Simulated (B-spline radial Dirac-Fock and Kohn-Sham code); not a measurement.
What relativity does to the binding energies of No⁵³⁺

System: the No⁵³⁺ ion, configuration [Kr] 4d10 4f3.

Both columns are ΔSCF binding energies of the configuration average from a radial atomic solver: non-relativistic Hartree-Fock with a point nucleus, and Dirac-Fock with a finite nucleus and the Coulomb interaction alone, averaged over the two j levels with weights 2j+1.

```csv
shell,Hartree-Fock (eV),Dirac-Fock (eV),shift (eV),shift (%)
1s,127752.4,152938.6,+25186.22,+19.71
2s,24925.7,32051.6,+7125.89,+28.59
2p,24249.3,26758.1,+2508.84,+10.35
3s,8407.9,10330.0,+1922.10,+22.86
3p,8077.9,8844.6,+766.73,+9.49
3d,7473.5,7477.8,+4.35,+0.06
4s,3841.1,4481.0,+639.96,+16.66
4p,3681.7,3949.3,+267.65,+7.27
4d,3390.2,3414.9,+24.75,+0.73
4f,3038.6,3004.5,-34.14,-1.12
```

Relativity binds 1s, 2s, 2p, 3s, 3p, 3d, 4s, 4p, 4d more strongly, among those listed most of all 2s in relative terms, and 4f more weakly, because the contracted s and p shells screen the nucleus better.

Values without a named source are computed, but for edge energies of neutral atoms, which are taken from tables.
